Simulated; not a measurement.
Values are calculated unless marked as measured or tabulated.
All-electron atom: Sn3+ in [Kr] 4d10 5s1. Level of theory: scalar-relativistic Kohn-Sham, PBE, spin-polarised, spherical densities, finite nucleus; open shells are filled with parallel spins first (spin-orbit coupling, left out, can overturn this in heavy ions); Fermi nuclear charge, rms radius 4.6519 fm (a radial shooting solver on a logarithmic mesh with Libxc functionals).

Unscreened Slater integrals over Kohn-Sham orbitals (cm^-1). They are taken over the spin-up orbitals.

| integral | value |
|---|---|
| F0(5s,5s) | 93228 |
| F0(5s,4d) | 112850 |
| G2(5s,4d) | 16538 |
| F0(5s,4p) | 115990 |
| G1(5s,4p) | 8246.7 |
| F0(5s,4s) | 117000 |
| G0(5s,4s) | 5560.6 |
| F0(4d,4d) | 183220 |
| F2(4d,4d) | 92012 |
| F4(4d,4d) | 60566 |
| F0(4d,4p) | 200300 |
| F2(4d,4p) | 100460 |
| G1(4d,4p) | 127400 |
| G3(4d,4p) | 78353 |
| F0(4d,4s) | 206330 |
| G2(4d,4s) | 95587 |
| F0(4p,4p) | 222980 |
| F2(4p,4p) | 116950 |
| F0(4p,4s) | 231350 |
| G1(4p,4s) | 157220 |
| F0(4s,4s) | 240870 |

Run time: the run behind this needed 0.26 s on one thread (processor not recorded).
